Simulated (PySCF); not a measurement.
Calculated NMR parameters of CO/C(=C\Cl)C(=O)Cl

| Item | Value |
| --- | --- |
| Formula | C4H4Cl2O2 |
| SMILES | CO/C(=C\Cl)C(=O)Cl |
| InChI | InChI=1S/C4H4Cl2O2/c1-8-3(2-5)4(6)7/h2H,1H3/b3-2- |
| Degrees of unsaturation | 2 |
| Carbon signals | 4 |
| Proton signals | 2 |

Bonds (- single, = double, # triple, : aromatic): C1-O2 1.414 Å, O2-C3 1.347 Å, C3=C4 1.344 Å, C4-Cl5 1.714 Å, C3-C6 1.486 Å, C6=O7 1.185 Å, C6-Cl8 1.764 Å. C1 carries H9, H10, H11; C4 carries H12. Stereochemistry as in CO/C(=C\Cl)C(=O)Cl.

In vacuum, non-relativistic Hamiltonian, one averaged value for each set of equivalent atoms, one computed conformer. GFN2-xTB geometry; shielding tensors at PBE0/pcSseg-1 (GIAO); PySCF 2.14.

Shifts are taken against calculated references (same method and geometry level): 1H (σ = 31.72 ppm) and 13C (σ = 186.93 ppm) vs TMS; H2O for 17O (σ = 336.08 ppm).

| carbon | δC, type | δH (multiplicity) | HMBC from (2–3 bonds) | span of the C tensor (ppm) |
| --- | --- | --- | --- | --- |
| C1 | 60.2, CH3 | 4.40 (s) | – | 67 |
| C3 | 153.7, C | – | H12, H9/H10/H11 | 160 |
| C4 | 125.1, CH | 7.31 (s) | – | 139 |
| C6 | 168.0, C | – | H12 | 178 |

Other nuclei:
| atoms | nucleus | environment | δ (ppm) | σ (ppm) |
| --- | --- | --- | --- | --- |
| O7 | 17O | carbonyl oxygen | 589.9 | -253.8 |
| O2 | 17O | ether oxygen | 115.4 | 220.7 |

1. Carbon types of the structure: 2 × C, 1 × CH, 1 × CH3, which accounts for all hydrogens.
2. δC 168.0: carbonyl carbon.
3. δC 153.7: alkene carbon bearing oxygen; an sp2 carbon further deshielded by the attached heteroatom.
4. δC 125.1: β carbon of a C=C–C=O unit.
5. δC 60.2: methyl carbon bonded to O; pulled downfield by the heteroatom.
6. δH 4.40: hydrogen on a methyl carbon bonded to O; its carbon carries O, which withdraws density.

Carbons that carry Cl, above all several Cl atoms, come out too deshielded, partly because spin–orbit coupling is missing. Shifts are as computed. Against solution values, carbons near 30 ppm lie about +3 ppm off and those near 130 ppm about +5 ppm; carbons on Cl a further +6 ppm. Of 1211 compounds with measured shifts, 218 miss one by over three times the rms of a fit or turn the order of signals round; such compounds aren't used in these exercises. Unscaled 17O shifts of doubly bonded oxygen tend to come out too high, by tens of ppm or more. Experimental scales use liquid or dissolved standards, which lie at an offset from isolated H2O (liquid H2O: subtract about 36 ppm). No couplings were computed; multiplicities are counted from neighbouring protons, with m where these are inequivalent, close in shift, in a saturated or five-membered ring or joined by F or P, and br s for small geminal =CH2 splittings.

The PBE0/pcSseg-1 NMR shielding run behind this (12 atoms in its input) took 21 s on one thread of Arm Neoverse V1, with a peak memory of 0.75 GiB. The host was shared with other jobs, which can slow a run.
